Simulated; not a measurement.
Q: Rf II, 103 electrons, occupied as [Hg] 5f14 6p4 6d1 7s2 6f2 (not the ground configuration). Calculated with a radial shooting solver on a logarithmic mesh with Libxc functionals: Dirac Kohn-Sham, exchange-only B88, spin-unpolarised, spherical densities, point nucleus; open shells fill j = l - 1/2 first.

Spin-orbit splittings of the eigenvalues, e(l+1/2) - e(l-1/2), with zeta = 2 splitting/(2l+1) and mean radii in bohr:

shell  occ.  splitting (eV)  zeta (eV)  <r> j=l-1/2  <r> j=l+1/2
2p        6            7212       4808      0.03659      0.04863
3p        6            1715       1143       0.1129       0.1344
3d       10           317.5      127.0       0.1151       0.1211
4p        6           473.6      315.8       0.2574       0.2977
4d       10           81.65      32.66       0.2904       0.3016
4f       14           23.20      6.628       0.2827       0.2880
5p        6           127.0      84.67       0.5388       0.6224
5d       10               ?          ?       0.6731       0.7007
5f       14           3.049     0.8710       0.9124       0.9380
6p        4           21.82      14.55        1.238        1.479
6d        1           1.690     0.6760        1.996        2.100
6f        2         0.02789   0.007970        6.145        6.228

Estimate the 5d splitting.

A: 18.47 eV (zeta = 7.389 eV).

Timing: the calculation behind this needed 0.23 s of wall time on one thread (processor not recorded).
